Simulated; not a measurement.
Task: Excited configurations of the actinium ion Ac2+: one electron is placed in a higher orbital outside [Rn]. The ground configuration is [Rn] 7s1. All-electron calculation, scalar-relativistic Kohn-Sham, PBEsol, spin-polarised, spherical densities, point nucleus; open shells are filled with parallel spins first (spin-orbit coupling, left out, can overturn this in heavy ions). Program: a radial shooting solver on a logarithmic mesh with Libxc functionals. Excitation = E - E(ground); binding = E(ion) - E, where the ion is the core of charge +3; n* = 3/sqrt(2 binding) in atomic units, and the quantum defect is n - n*.

outer orbital  excitation (eV)  binding (eV)     n*  quantum defect  eigenvalue (eV)  <r> (bohr)
6d                       0.453        17.223  2.666           3.334          -13.657       2.932
6f                      10.137         7.539  4.030           1.970           -6.157       6.314
7p                       4.491        13.185  3.048           3.952          -11.245       4.585
7d                       8.919         8.757  3.739           3.261           -7.406       6.397
7f                      12.659         5.017  4.941           2.059           -4.194       10.65

Estimate the row for 5f.

Result: excitation (eV) 2.286; binding (eV) 15.390; n* 2.821; quantum defect 2.179; eigenvalue (eV) -10.095; <r> (bohr) 1.970. The Delta-SCF ionisation energy is 17.676 eV (NIST Atomic Spectra Database: 17.44 eV, semi-empirical). Self-interaction in the functional shifts the binding energies and quantum defects, so they are the method's values and not measured ones.

Time and hardware: 8 timed runs behind this needed 0.34 to 0.42 s of wall time each (median 0.39 s), on one thread (processor not recorded).
